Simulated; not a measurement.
Reaction (redistribution): `[Br][GeH2][Br]` + `C[O][SnH]([OH])[Cl]` → `[Cl][GeH2][Br]` + `C[O][SnH]([OH])[Br]`

Isolated molecules relaxed with PBE0-D4/def2-TZVP; ΔE leaves out vibrations. CCSD(T)/CBS is the MP2 limit (def2-TZVPP, def2-QZVPP) plus CCSD(T) − MP2 in def2-TZVPP, frozen cores. Functionals use def2-TZVPP. B3LYP here is the variant with VWN-RPA as its local correlation; programs differ in this. Elements past krypton have def2 core potentials. For Br, Ge, Sn outer-core shells are correlated without core-valence functions, which leaves a few kJ/mol of doubt a bond. Scalar relativity is left out up to krypton. Each species was taken in one conformer, which may not be the lowest.

| species | B3LYP-D4 energy (Eh) |
| --- | --- |
| `[Br][GeH2][Br]` | -7226.71105 |
| `C[O][SnH]([OH])[Cl]` | -866.32799 |
| `[Cl][GeH2][Br]` | -5112.75456 |
| `C[O][SnH]([OH])[Br]` | -2980.28643 |

Q: Work out ΔE.

A: ΔE = (-5112.75456) + (-2980.28643) − (-7226.71105) − (-866.32799) = -0.00195 Eh = -1.2 kcal/mol. CCSD(T)/CBS gives -1.6 kcal/mol.

Largest T1 diagnostic among the species: 0.013.

Wall times of runs on species here (5 to 10 atoms): PBE0-D4/def2-TZVPP single point (4 runs), 1.8 to 7.5 s each; PBE0-D4/def2-TZVP vibrational analysis (2 runs), 32 to 70 s each. They ran on 2 to 4 threads of AMD EPYC 7R13 (where recorded). Some hosts were shared with other jobs. The program was a development build.
